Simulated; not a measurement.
Neutral protactinium, configuration [Rn] 5f2 6d1 7s2.

Calculated with a radial shooting solver on a logarithmic mesh with Libxc functionals: scalar-relativistic Kohn-Sham, r2SCAN, spin-polarised, spherical densities, finite nucleus; open shells are filled with parallel spins first (spin-orbit coupling, left out, can overturn this in heavy ions); meta-GGA in the generalised Kohn-Sham scheme; Fermi nuclear charge, rms radius 5.6995 fm.

Energy parts (eV):
part                       energy
total                  -739981.89
kinetic                 865378.43
electron-nucleus      -1868811.18
Hartree                 276049.11
exchange-correlation    -12598.25

Orbitals (lengths in bohr, moments of r in powers of bohr; r(max) is where P^2 peaks):
1s down: occ. 1; eigenvalue (eV) -113017.3; r(max) 0.008288; <1/r> 120.2
1s up: occ. 1; eigenvalue (eV) -113017.3; r(max) 0.008288; <1/r> 120.2
2s up: occ. 1; eigenvalue (eV) -21079.86; r(max) 0.04911; <1/r> 28.35
2s down: occ. 1; eigenvalue (eV) -21079.85; r(max) 0.04911; <1/r> 28.35
2p up: occ. 3; eigenvalue (eV) -17585.29; r(max) 0.04184; <1/r> 23.82
2p down: occ. 3; eigenvalue (eV) -17585.28; r(max) 0.04184; <1/r> 23.82
3s up: occ. 1; eigenvalue (eV) -5316.462; r(max) 0.1388; <1/r> 10.47
3s down: occ. 1; eigenvalue (eV) -5316.247; r(max) 0.1388; <1/r> 10.47
3p up: occ. 3; eigenvalue (eV) -4339.910; r(max) 0.1413; <1/r> 9.190
3p down: occ. 3; eigenvalue (eV) -4339.687; r(max) 0.1413; <1/r> 9.191
3d up: occ. 5; eigenvalue (eV) -3473.923; r(max) 0.1156; <1/r> 8.528
3d down: occ. 5; eigenvalue (eV) -3473.749; r(max) 0.1156; <1/r> 8.528
4s up: occ. 1; eigenvalue (eV) -1353.057; r(max) 0.3096; <1/r> 4.558
4s down: occ. 1; eigenvalue (eV) -1352.938; r(max) 0.3096; <1/r> 4.558
4p up: occ. 3; eigenvalue (eV) -1032.688; r(max) 0.3301; <1/r> 4.027
4p down: occ. 3; eigenvalue (eV) -1032.604; r(max) 0.3301; <1/r> 4.027
4d up: occ. 5; eigenvalue (eV) -702.9062; r(max) 0.3335; <1/r> 3.635
4d down: occ. 5; eigenvalue (eV) -702.8059; r(max) 0.3335; <1/r> 3.635
4f up: occ. 7; eigenvalue (eV) -352.1723; r(max) 0.2914; <1/r> 3.285
4f down: occ. 7; eigenvalue (eV) -351.9765; r(max) 0.2915; <1/r> 3.285
5s up: occ. 1; eigenvalue (eV) -299.1264; r(max) 0.6477; <1/r> 2.033
5s down: occ. 1; eigenvalue (eV) -298.4418; r(max) 0.6471; <1/r> 2.036
5p up: occ. 3; eigenvalue (eV) -201.2090; r(max) 0.7183; <1/r> 1.759
5p down: occ. 3; eigenvalue (eV) -200.2339; r(max) 0.7175; <1/r> 1.763
5d up: occ. 5; eigenvalue (eV) -95.5098; r(max) 0.8149; <1/r> 1.455
5d down: occ. 5; eigenvalue (eV) -94.2053; r(max) 0.8137; <1/r> 1.459
6s up: occ. 1; eigenvalue (eV) -47.3343; r(max) 1.389; <1/r> 0.8673
6s down: occ. 1; eigenvalue (eV) -45.9227; r(max) 1.390; <1/r> 0.8646
6p up: occ. 3; eigenvalue (eV) -23.7286; r(max) 1.654; <1/r> 0.6923
6p down: occ. 3; eigenvalue (eV) -22.3754; r(max) 1.654; <1/r> 0.6912
7s up: occ. 1; eigenvalue (eV) -4.4951; r(max) 3.539; <1/r> 0.3079
7s down: occ. 1; eigenvalue (eV) -3.8483; r(max) 3.731; <1/r> 0.2855
6d up: occ. 1; eigenvalue (eV) -2.7352; r(max) 2.436; <1/r> 0.4019
5f up: occ. 2; eigenvalue (eV) -2.7029; r(max) 1.112; <1/r> 0.8549
6d down: occ. 0; eigenvalue (eV) -1.5918; r(max) 2.474; <1/r> 0.3761
5f down: occ. 0; eigenvalue (eV) -1.0636; r(max) 1.108; <1/r> 0.8500

The highest occupied level is 5f up at -2.703 eV. Spin moment in Bohr magnetons: 3. The electron density at the nucleus is 6.295e+06 e/bohr^3 (large components only).

Cost: the run behind this took 0.26 s of wall time on one thread (processor not recorded).
